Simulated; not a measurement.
Task: The mean radii <r> (bohr) of the occupied orbitals of an atom or ion are listed with their occupations. Calculated with a radial shooting solver on a logarithmic mesh with Libxc functionals: non-relativistic Kohn-Sham, LDA (Slater exchange, Perdew-Wang correlation), spin-polarised, spherical densities, point nucleus.

| orbital | occ. | <r> |
|---|---|---|
| 1s down | 1 | 0.01627 |
| 1s up | 1 | 0.01627 |
| 2s up | 1 | 0.06805 |
| 2s down | 1 | 0.06805 |
| 2p up | 3 | 0.05736 |
| 2p down | 3 | 0.05736 |
| 3s up | 1 | 0.1693 |
| 3s down | 1 | 0.1693 |
| 3p up | 3 | 0.1605 |
| 3p down | 3 | 0.1605 |
| 3d up | 5 | 0.1390 |
| 3d down | 5 | 0.1390 |
| 4s up | 1 | 0.3609 |
| 4s down | 1 | 0.3609 |
| 4p up | 3 | 0.3601 |
| 4p down | 3 | 0.3600 |
| 4d up | 5 | 0.3558 |
| 4d down | 5 | 0.3557 |
| 4f up | 7 | 0.3418 |
| 4f down | 7 | 0.3417 |
| 5s up | 1 | 0.7432 |
| 5s down | 1 | 0.7420 |
| 5p up | 3 | 0.7744 |
| 5p down | 3 | 0.7730 |
| 5d up | 5 | 0.8599 |
| 5d down | 5 | 0.8583 |
| 6s up | 1 | 1.651 |
| 6s down | 1 | 1.665 |
| 6p up | 3 | 1.858 |
| 6p down | 3 | 1.881 |
| 5f up | 4 | 1.244 |
| 6d up | 1 | 2.860 |
| 7s up | 1 | 4.516 |
| 7s down | 1 | 4.699 |

Name the element and its charge. Open shells, if any, are filled with parallel spins first.

Result: Z = 93, neptunium, charge 0: Np in [Rn] 5f4 6d1 7s2. The 1s radius gives Z: for a bare nucleus <r> = 1.5/Z, 0.01613 bohr for Z = 93, and screening makes it slightly larger (0.01627 here). The occupations add up to 93, and the charge is Z minus that.

Time and hardware: the run behind this took 4.8 s of wall time on one thread (processor not recorded).
